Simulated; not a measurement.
Reaction (isomerisation): `NC[SiH]([SiH3])S` → `CS[SiH2][SiH2]N`

Program: an electronic-structure code. Geometries: PBE0-D4/def2-TZVP. ΔE: electronic, gas phase. CCSD(T)/CBS adds triple-zeta CCSD(T) − MP2 to the extrapolated MP2 energy (def2 sets, frozen cores). DFT in def2-TZVPP. B3LYP here is the variant with VWN-RPA as its local correlation; programs differ in this. Each species was taken in one conformer, which may not be the lowest.

| level | ΔE (kJ/mol) | difference from CCSD(T)/CBS |
| --- | --- | --- |
| PBE-D4 | -68.5 | 7.6 |
| r2SCAN-D4 | -75.1 | 1.0 |
| PBE0-D4 | -70.9 | 5.2 |
| B3LYP-D4 | -75.7 | 0.4 |
| ωB97X-V | -72.9 | 3.2 |
| ωB97M-V | -73.9 | 2.2 |
| B2PLYP | -75.5 | 0.6 |
| PBE | -67.0 | 9.1 |
| r2SCAN | -74.8 | 1.3 |
| PBE0 | -69.6 | 6.5 |
| B3LYP | -73.2 | 2.9 |
| HF/def2-TZVPP | -78.3 | -2.2 |
| MP2/def2-TZVPP | -77.3 | -1.2 |
| SCS-MP2/def2-TZVPP | -76.5 | -0.4 |
| CCSD/def2-TZVPP | -71.4 | 4.7 |
| CCSD(T)/def2-TZVPP | -71.1 | 5.0 |
| HF/def2-QZVPP | -79.1 | -3.0 |
| MP2/def2-QZVPP | -80.4 | -4.3 |
| SCS-MP2/def2-QZVPP | -79.6 | -3.5 |
| HF/CBS(def2) | -79.3 | -3.2 |
| MP2/CBS(def2) | -82.2 | -6.1 |
| CCSD/CBS(def2) | -76.3 | -0.2 |
| CCSD(T)/CBS | -76.1 | 0 |

Largest T1 diagnostic among the species: 0.011.

CCSD(T)/CBS has its own doubt, a few kJ/mol and more with outer-core shells, so smaller differences from it don't rank the levels.

Wall times of runs on species here (14 atoms): PBE0-D4/def2-TZVPP single point (2 runs), 2 to 3 s each; PBE-D4/def2-TZVPP single point (2 runs), 3.2 to 3.4 s each; MP2/def2-QZVPP single point (2 runs), 6.5 s each; PBE0-D4/def2-TZVP relaxation (2 runs), 36 to 92 s each. They ran on one NVIDIA H100 GPU, with 2 threads of AMD EPYC 7R13. The hosts and some GPUs were shared, and the program was a development build.
